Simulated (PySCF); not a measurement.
B2(mu-H)2(H)4 (B2H6), SMILES B.B (of the two monomers; the molecule is their bridged dimer), neutral, multiplicity 1.

The structure is a stationary point at PBE0-D3(BJ)/def2-TZVP. The isomer is the one that the SMILES or the coordinates give; other isomers of the formula were not compared.

Vertical ionisation energy (IE) and electron affinity (EA) in eV. Rows of orbital energies are one-electron estimates. Where ΔSCF, EOM or ADC give a negative EA the extra electron is unbound and the value depends on the basis.

| level | IE | EA |
|---|---|---|
| −ε(HOMO), −ε(LUMO), B3LYP/def2-TZVPD (PySCF) | 9.05 | 1.14 |
| −ε(HOMO), −ε(LUMO), PBE/def2-TZVPD (PySCF) | 7.81 | 1.97 |
| ADC(2)/aug-cc-pVDZ (PySCF) | 11.96 | -0.75 |

### Question
Give the lowest 1s main lines (those of the lightest heavy element) from CVS-ADC(2)-x/aug-cc-pVDZ (PySCF, non-relativistic), with pole strengths. (An estimate is asked for; the answer gives what the named calculation found.)

### Answer
197.6 eV (1.53), 197.6 eV (1.53).

### Question
Beyond the first one, list the lowest photoelectron lines from PySCF with ADC(2)/aug-cc-pVDZ with their pole strengths (two spins summed). (An estimate is asked for; the answer gives what the named calculation found.)

### Answer
13.24 eV (1.84), 13.77 eV (1.84), 14.58 eV (1.84), 16.16 eV (1.82), 22.12 eV (1.75).
